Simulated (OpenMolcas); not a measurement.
Ni2+ with 6 ligands (cyanide (C-bound)) in octahedral coordination (Oh). A charge of +0.667 e stands 2.8 Å behind each ligand. Ligand basis ANO-RCC-VDZP.

* Program: OpenMolcas 26.06
* Method: CASSCF
* Basis: ANO-RCC-VTZP [6s5p3d2f1g]
* Scalar Hamiltonian: DKH2, point nucleus
* Active space: 8 electrons in 5 orbitals (3d)
* State averaging: 2S+1 = 3 even, 10 roots; 2S+1 = 1 even, 15 roots
* Spin-orbit coupling: RASSI with atomic mean-field integrals over the reference wave functions

All ligands move together. At R = 2.07 Å |10Dq| is 12858 cm-1, and at R = 2.21 Å it is 8562 cm-1.

Task: A third run gives 15418 cm-1. What distance was it run at?

Result: With a power law R^-n the two known points give n = -ln(8562 / 12858) / ln(2.21 / 2.07) = 6.21. Then R = 2.07 × (12858 / 15418)^(1/6.21) = 2.010 Å. The run was at 2.01 Å, so the estimate is off by 0 Å.

Without dynamic correlation the repulsion within the d shell is too large (B by tens of per cent), so at a given field states of lower spin stand too high. Ligand-to-metal charge-transfer states are missing. With cyanide B can be far above the real value. With no ligand orbital active B as a rule stays too high, so bands that hang on it stand too high and its fall with covalency is understated. No π* orbital is active, which lowers the field, and the bond length is a model value, so 10Dq can be off either way by tens of per cent, and charge-transfer states below the high d-d states are missing. No measured value stands beside these numbers; the geometry was imposed, not optimised, and the real ion may take another.

Run times: 3 timed runs behind this (inputs of 13 atoms) took 45 to 65 s of wall time each, on one thread of Arm Neoverse V1 or Intel Xeon Platinum 8488C (Sapphire Rapids). Launch command: `OMP_NUM_THREADS=1 MOLCAS_MEM=2457 MOLCAS_PROJECT=a pymolcas a.inp > a.log`. The hosts were shared, so the times are rough.
